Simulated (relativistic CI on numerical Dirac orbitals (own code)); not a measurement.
**What each ingredient does to the levels of Fl13+**

Base calculation: Dirac-Coulomb-Breit CI, KLI orbitals optimised for each configuration, QED by a radiative potential, unscaled Slater integrals.

Configurations in the expansion (outside the closed core [Xe] 4f14 5d10): 5f¹⁴6s²6p⁶6d, 5f¹⁴6s²6p⁶7s, 5f¹⁴6s²6p⁶6f, 5f¹⁴6s²6p⁵6d², 5f¹⁴6s²6p⁶7p, 5f¹⁴6s²6p⁶6g, 5f¹⁴6s²6p⁶5g, 5f¹⁴6s²6p⁵6d6f, 5f¹⁴6s²6p⁶7d, 5f¹⁴6s²6p⁶8s, 5f¹⁴6s6p⁶6d², 5f¹³6s²6p⁶6d², 5f¹⁴6s²6p⁵6d7s, 5f¹³6s²6p⁶6d5g, 5f¹⁴6s²6p⁶8p, 5f¹⁴6s²6p⁶7f, 5f¹⁴6s²6p⁵6d6g, 5f¹³6s²6p⁶6d7s, 5f¹⁴6s²6p⁶9s, 5f¹⁴6s²6p⁵6d7p, 5f¹⁴6s6p⁶6d6f, 5f¹⁴6p⁶6d³, 5f¹⁴6p⁵6d⁴. Double excitations out of closed p, d and f shells are left out; levels of such configurations are missing from the list, as are those of other unlisted configurations, and high levels can miss mixing partners. Some configurations lack a partner that the ground configuration has and come out too high, among them 5f¹⁴6s²6p⁵6d6f, 5f¹³6s²6p⁶6d², 5f¹⁴6s²6p⁵6d7s, 5f¹³6s²6p⁶6d5g, 5f¹⁴6s²6p⁵6d6g.

The lowest level and the first level of each name with at least 55 % of one term (blank where a level has no safe partner in the second run):

```
                Level  Base (cm⁻¹)  Shift (cm⁻¹)
   5f¹⁴6s²6p⁶6d ²D3/2            0             0
   5f¹⁴6s²6p⁶6d ²D5/2        53467          +794
   5f¹⁴6s²6p⁶7s ²S1/2       235979          -235
  5f¹⁴6s²6p⁶7p ²P°1/2       374239         -1293
 5f¹⁴6s²6p⁵6d² ⁴D°1/2       443665          +598
 5f¹⁴6s²6p⁵6d² ⁴G°9/2       499920         +1429
5f¹⁴6s²6p⁵6d² ²H°11/2       511984         +1510
  5f¹⁴6s²6p⁶7p ²P°3/2       534852          +341
 5f¹⁴6s²6p⁵6d² ²G°9/2       536445         +1490
  5f¹⁴6s²6p⁶6f ²F°7/2       545195         +1849
5f¹⁴6s²6p⁵6d² ⁴G°11/2       555059         +2270
 5f¹⁴6s²6p⁵6d² ²P°1/2       575434         +1989
 5f¹⁴6s²6p⁵6d² ²P°3/2       609388         +2228
   5f¹⁴6s²6p⁶5g ²G7/2       672722         +2627
```

At this charge transitions that keep the count of f electrons are usually good to a few per cent. Terms inside the open d or f shell come out 10 to 20 % too wide with unscaled integrals. Levels and lines within the n = 5 or 6 shells can be off by up to 10 % or somewhat more, and those that change n by about 2 %, since core polarisation is missing. Levels that differ in their count of f electrons can be misplaced by several ten thousand cm⁻¹, since the correlation energy of f electrons is missing or only estimated; rates across such gaps can be off by orders of magnitude.

Task: One thing was changed in a second run, which moved the levels as shown. Which?
A. non-relativistic limit
B. Breit term removed
C. QED terms removed
D. configuration mixing switched off

Result: B. Breit term removed. The Breit term mainly narrows fine-structure intervals, so removing it widens them.

LS names give the leading component of a level, which can be under half, so a name can repeat, a term be missing and a line seem to break the LS rules.

Time and hardware: of two timed runs behind this, the shorter needed 4.7 s of wall time and the longer 5.8 s, on one thread of Arm Neoverse N1. The hosts were shared with other jobs, which can slow a run.
